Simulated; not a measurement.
The numbers below are computed, except where a source is named.
All-electron atom: neutral livermorium in [Rn] 5f14 6d10 7s2 7p4 (a chosen configuration; the ground configuration is not known).

Code: a radial shooting solver on a logarithmic mesh with Libxc functionals. Model: Dirac Kohn-Sham, PBEsol, spin-unpolarised, spherical densities, finite nucleus; open shells fill j = l - 1/2 first; Fermi nuclear charge, rms radius 6.12 fm (estimated from 0.836 A^(1/3) + 0.57 fm).

Energy parts (eV):
total: -1421184.83
kinetic: 2119139.85
electron-nucleus: -4019330.67
Hartree: 499279.95
exchange-correlation: -20273.96

Orbitals (lengths in bohr, moments of r in powers of bohr; <r^-3> diverges for s and p1/2; r(max) is where P^2 peaks):
| orbital | occ. | eigenvalue (eV) | <r^4> | <1/r> | r(max) | <r^-3> |
|---|---|---|---|---|---|---|
| 1s1/2 | 2 | -210914.5 | 4.954e-08 | 204.3 | 0.004765 | - |
| 2s1/2 | 2 | -43635.20 | 5.764e-06 | 55.57 | 0.03224 | - |
| 2p1/2 | 2 | -42711.41 | 2.898e-06 | 57.00 | 0.02033 | - |
| 2p3/2 | 4 | -29400.27 | 9.982e-06 | 30.00 | 0.03314 | 85100 |
| 3s1/2 | 2 | -11795.70 | 0.0002103 | 19.22 | 0.09353 | - |
| 3p1/2 | 2 | -11304.03 | 0.0001662 | 19.46 | 0.08447 | - |
| 3p3/2 | 4 | -8065.318 | 0.0004038 | 12.29 | 0.1092 | 23550 |
| 3d3/2 | 4 | -7256.223 | 0.0002407 | 12.18 | 0.08220 | 4279 |
| 3d5/2 | 6 | -6729.839 | 0.0002988 | 11.21 | 0.08809 | 2751 |
| 4s1/2 | 2 | -3435.268 | 0.003933 | 8.115 | 0.2075 | - |
| 4p1/2 | 2 | -3185.235 | 0.003723 | 8.097 | 0.2013 | - |
| 4p3/2 | 4 | -2251.342 | 0.007934 | 5.669 | 0.2461 | 7022 |
| 4d3/2 | 4 | -1854.527 | 0.007406 | 5.503 | 0.2320 | 1257 |
| 4d5/2 | 6 | -1710.084 | 0.008818 | 5.153 | 0.2432 | 776.7 |
| 4f5/2 | 6 | -1190.728 | 0.006999 | 4.946 | 0.1976 | 213.8 |
| 4f7/2 | 8 | -1147.724 | 0.007587 | 4.816 | 0.2024 | 192.1 |
| 5s1/2 | 2 | -928.0002 | 0.05540 | 3.754 | 0.4116 | - |
| 5p1/2 | 2 | -812.6248 | 0.05921 | 3.670 | 0.4134 | - |
| 5p3/2 | 4 | -537.7819 | 0.1239 | 2.730 | 0.4963 | 2062 |
| 5d3/2 | 4 | -367.7673 | 0.1581 | 2.532 | 0.5098 | 337.9 |
| 5d5/2 | 6 | -329.9423 | 0.1893 | 2.387 | 0.5323 | 204.2 |
| 6s1/2 | 2 | -187.1974 | 0.8750 | 1.701 | 0.8033 | - |
| 6p1/2 | 2 | -143.0748 | 1.108 | 1.598 | 0.8356 | - |
| 5f5/2 | 6 | -126.9532 | 0.3493 | 2.045 | 0.5620 | 43.80 |
| 5f7/2 | 8 | -118.4208 | 0.3839 | 1.991 | 0.5738 | 38.70 |
| 6p3/2 | 4 | -80.2990 | 2.699 | 1.197 | 1.023 | 443.0 |
| 6d3/2 | 4 | -27.9815 | 7.083 | 0.9580 | 1.182 | 51.52 |
| 6d5/2 | 6 | -22.4256 | 9.520 | 0.8891 | 1.250 | 29.24 |
| 7s1/2 | 2 | -20.1141 | 29.12 | 0.6603 | 1.753 | - |
| 7p1/2 | 2 | -9.7672 | 65.90 | 0.5475 | 1.993 | - |
| 7p3/2 | 2 | -3.6034 | 323.8 | 0.3672 | 2.751 | 34.04 |

The highest occupied level is 7p3/2 at -3.603 eV. The electron density at the nucleus is 5.044e+07 e/bohr^3.

Cost: the run behind this needed 0.3 s (wall time) on one thread (processor not recorded).
